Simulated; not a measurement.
Results of a calculation; reference values are marked as such.
Kinetic energies: the exact non-interacting value of the Kohn-Sham orbitals and orbital-free approximations, as 100 (|E| - |E exact|)/|E exact|, negative where the magnitude is too small. Species: C4+ [He]; Rg [Rn] 5f14 6d10 7s1; Sn2+ [Kr] 4d10 5s2; Be [He] 2s2; Te+ [Kr] 4d10 5s2 5p3. Code: a radial shooting solver on a logarithmic mesh with Libxc functionals. Model: non-relativistic Kohn-Sham, LDA (Slater exchange, Perdew-Wang correlation), spin-polarised, spherical densities, point nucleus. Every spin shell is full or empty, so the densities are truly spherical. Functionals are evaluated on that one density, not self-consistently.

functional	C4+	Rg	Sn2+	Be	Te+
exact (hartree)	31.9187	40060.0	6015.77	14.3088	6604.75
Thomas-Fermi	-8.97	-4.14	-5.29	-10.26	-5.24
von Weizsacker	0.00	-68.33	-58.48	-6.60	-59.01
TF + vW	+91.03	+27.53	+36.23	+83.14	+35.75
TF + vW/5	+11.03	+2.19	+3.01	+8.42	+2.96
LC94	+1.69	+0.04	+0.07	+0.09	+0.06
APBEK	+1.55	+0.05	+0.12	+0.10	+0.11
revAPBEK	+2.44	+0.17	+0.30	+0.92	+0.29
Perdew 92	+2.16	-0.62	-0.67	+0.14	-0.67
Thakkar	+1.91	-0.86	-0.57	+0.33	-0.59
Pearson	-2.85	-0.74	-0.92	-4.20	-0.91
LKT	+61.75	+14.07	+19.16	+54.18	+18.87
PG1	+54.34	+10.93	+15.05	+46.76	+14.81
Ernzerhof	+5.90	-0.45	-0.40	+2.21	-0.41

Run times: 5 timed runs behind this took 0.1 to 0.53 s of wall time each (median 0.3 s), on one thread (processor not recorded).
